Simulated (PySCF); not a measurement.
Structure problem from calculated spectra and properties.

Formula: C6H7F2N.

- Rotational structure: rotational constants A, B, C: 2.668, 1.250, 1.084 GHz [GFN2-xTB]
- Dipole: 3.96 D [CAM-B3LYP/def2-SVPD]
- NMR, other nuclei: isotropic shieldings of nuclei other than C and H, by class: -42 (1 N), 344 (1 F), 366 (1 F) ppm [GIAO PBE0/pcSseg-1]
- Polarisability: 70.7 au [CAM-B3LYP/def2-SVPD]
- 13C NMR: chemical shifts (computed TMS as zero) by class: 123.5 (1 C), 98.4 (1 C), 93.6 (1 C), 54.3 (1 C), 43.4 (1 C), 37.1 (1 C) ppm [GIAO PBE0/pcSseg-1]
- 1H NMR: chemical shifts (computed TMS as zero) by class: 5.47 (1 H), 2.86 (1 H), 2.84 (1 H), 2.54 (1 H), 2.44 (1 H), 2.28 (1 H), 2.07 (1 H) ppm [GIAO PBE0/pcSseg-1]
- UV, first state: lowest singlet excitation: 7.39 eV (168 nm, f = 0.001) [TDDFT CAM-B3LYP/def2-SVPD]
- Triplet: lowest triplet excitation (Tamm–Dancoff): 6.36 eV [TDA CAM-B3LYP/def2-SVPD]

The electronic properties come from PySCF, for the isolated species, density fitting. Levels stand in brackets. Isolated species at its GFN2-xTB geometry (one conformer only). Each NMR value is the plain mean over a class of atoms that symmetry, rotation or inversion makes alike.

Q: What is the compound? Reason from the data.

A: Numbering: `[N:1]#[C:2][C@@:3]1([F:4])[CH2:5][CH2:6][C@@H:7]([F:8])[CH2:9]1`. Its formula, C6H7F2N, gives 3 degrees of unsaturation: 1 ring and 2 π bonds in the structure found. 6 carbons fall into 6 classes; from least to most shielded: nitrile carbon [C2] (123.5 ppm), sp3 C–F carbon [C7] (98.4 ppm), sp3 C–F carbon [C3] (93.6 ppm), ring CH2 carbon [C9] (54.3 ppm), ring CH2 carbon [C5] (43.4 ppm), ring CH2 carbon [C6] (37.1 ppm). Hydrogen classes from least to most shielded: 1 H on an sp3 C–F carbon, C7 (5.47 ppm), 1 H on a ring CH2 carbon, C9 (2.86 ppm), 1 H on a ring CH2 carbon, C9 (2.84 ppm), 1 H on a ring CH2 carbon, C5 (2.54 ppm), 1 H on a ring CH2 carbon, C5 (2.44 ppm), 1 H on a ring CH2 carbon, C6 (2.28 ppm), 1 H on a ring CH2 carbon, C6 (2.07 ppm). The other shieldings belong to: -42 ppm, nitrile nitrogen [N1]; 344 ppm, alkyl fluorine [F4]; 366 ppm, alkyl fluorine [F8]. The optimised geometry has point group C1 and is an asymmetric top. Structure: `N#C[C@@]1(F)CC[C@@H](F)C1`. Computed isomers that give other values at the same levels: `C/C(CC#N)=C(\F)CF` (13C chemical shifts (computed TMS as zero) by class: 166.6 (1 C), 121.2 (1 C), 120.8 (1 C), 83.2 (1 C), 18.9 (1 C), 18.0 (1 C) ppm); `FC(F)Cn1cccc1` (lowest singlet excitation: 6.19 eV (200 nm, f = 0.064)); `C/C=C(/F)C[C@H](F)C#N` (13C chemical shifts (computed TMS as zero) by class: 161.1 (1 C), 121.3 (1 C), 118.2 (1 C), 80.2 (1 C), 38.2 (1 C), 14.9 (1 C) ppm). The assignments are read from this structure; whether some other isomer fits the data as well wasn't checked. The mirror image fits equally.

Wall-clock times with 16 atoms in the input: PBE0/pcSseg-1 NMR shielding (3 runs), 24 to 63 s each; TDDFT CAM-B3LYP/def2-SVPD (2 runs), 68 to 90 s each. They ran on one thread of Arm Neoverse N1 or Arm Neoverse V2 (where recorded). This isn't a like-for-like benchmark. Some hosts were shared with other jobs.
